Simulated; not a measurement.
`F[SiH2][SiH](Cl)Cl` + `C=C[SiH](Cl)C=C` → `C=C[SiH](Cl)/C=C\[SiH](Cl)Cl` + `F[SiH3]`  (formal exchange of groups at the Si–Si bond)

Computed with an electronic-structure code on PBE0-D4/def2-TZVP structures; ΔE is electronic, products minus reactants. CCSD(T)/CBS adds triple-zeta CCSD(T) − MP2 to the extrapolated MP2 energy (def2 sets, frozen cores). This one scheme is used for every species. Functionals use def2-TZVPP. B3LYP here is the variant with VWN-RPA as its local correlation; programs differ in this. One conformer a species, not always the lowest.

`F[SiH2][SiH](Cl)Cl`:

```xyz
8

F    -0.151    2.150    0.920
Si    0.673    0.810    0.613
Si   -0.627   -0.652   -0.676
Cl   -2.314   -1.184    0.356
Cl    0.551   -2.306   -0.983
H     1.015    0.154    1.899
H     1.907    1.179   -0.125
H    -1.054   -0.152   -2.002
```

`C=C[SiH](Cl)C=C`:

Cartesian coordinates in Å:
```
C 1.467 -1.636 -0.777
C 1.131 -0.721 0.128
Si -0.614 -0.519 0.711
Cl -0.695 -0.755 2.763
C -1.285 1.162 0.314
C -0.665 2.005 -0.506
H 0.732 -2.312 -1.205
H 2.488 -1.756 -1.129
H 1.907 -0.073 0.532
H -1.447 -1.599 0.125
H -2.227 1.468 0.766
H 0.278 1.751 -0.982
H -1.070 2.986 -0.741
```

`C=C[SiH](Cl)/C=C\[SiH](Cl)Cl`:

Z-matrix (Å, degrees):
```
Si
C 1 1.852
C 1 1.868 2 111.9
Cl 1 2.065 2 108.8 3 122.2
H 1 1.483 2 111.4 3 -121.6
C 2 1.331 1 123.6 3 9.8
H 2 1.089 1 117.8 3 -171.4
C 3 1.337 1 127.8 2 60.3
H 3 1.091 1 115.0 2 -119.1
H 6 1.086 2 121.9 1 178.9
H 6 1.086 2 122.0 1 -1.3
Si 8 1.853 3 127.2 1 1.1
H 8 1.091 3 118.4 1 -179.5
Cl 12 2.050 8 107.9 3 -118.2
Cl 12 2.045 8 108.1 3 124.8
H 12 1.470 8 115.1 3 2.9
```

`F[SiH3]`:

Z-matrix (Å, degrees):
```
Si
F 1 1.600
H 1 1.482 2 108.3
H 1 1.482 2 108.3 3 -120.0
H 1 1.482 2 108.3 3 120.0
```

(1) Is it downhill or uphill in electronic energy at CCSD(T)/CBS, and by how much? (Estimate.)

(2) What do these levels give: PBE-D4, r2SCAN-D4, PBE0-D4, B3LYP-D4, PBE, HF/def2-TZVPP, MP2/def2-TZVPP, CCSD/def2-TZVPP, HF/def2-QZVPP, MP2/def2-QZVPP, SCS-MP2/def2-QZVPP, CCSD/CBS(def2)? (An estimate is asked.)

Largest T1 diagnostic among the species: 0.011.

Answers

(1) Computed: Downhill: ΔE = -13.6 kJ/mol.

(2) The calculation gave: PBE-D4 -3.2, r2SCAN-D4 -9.2, PBE0-D4 -6.1, B3LYP-D4 -13.6, PBE 8.1, HF/def2-TZVPP 0.3, MP2/def2-TZVPP -25.3, CCSD/def2-TZVPP -12.4, HF/def2-QZVPP 0.6, MP2/def2-QZVPP -23.9, SCS-MP2/def2-QZVPP -19.4, CCSD/CBS(def2) -10.2 kJ/mol.

In def2-TZVPP, CCSD(T) changes the Hartree–Fock value by −16.1 kJ/mol (the triples alone add −3.4 kJ/mol) and MP2 changes it by −25.5 kJ/mol. From PBE to PBE0 (25 % exact exchange), in def2-TZVPP and without D4, ΔE moves by −3.6 kJ/mol. The D4 term adds −17.5 kJ/mol with B3LYP and −10.6 kJ/mol with PBE0; it sums over pairs of atoms, weighted by their polarisabilities, and B3LYP, whose exchange is more repulsive, gets the larger term.

Wall times of runs on species here (5 to 16 atoms): PBE-D4/def2-TZVPP single point (4 runs), 0.65 to 17 s each on 2 to 4 threads, plus one NVIDIA H100 GPU for 2 of the runs; r2SCAN-D4/def2-TZVPP single point (4 runs), 1.4 to 18 s each on 2 to 4 threads, plus one NVIDIA H100 GPU for 2 of the runs; B3LYP-D4/def2-TZVPP single point (4 runs), 0.85 to 31 s each on 2 to 4 threads, plus one NVIDIA H100 GPU for 2 of the runs; CCSD(T)/def2-QZVPP single point, 13 s on 2 threads; CCSD(T)/def2-TZVPP single point (4 runs), 1.4 to 59 s each on 2 to 4 threads, plus one NVIDIA H100 GPU for 2 of the runs; PBE0-D4/def2-TZVP vibrational analysis (3 runs), 7.5 s to 4.5 min each on 2 to 4 threads, plus one NVIDIA H100 GPU for one of the runs. They ran on AMD EPYC 7R13 or Intel Xeon at 2.6 GHz (where recorded). Some hosts and some GPUs were shared with other jobs. The program was a development build.
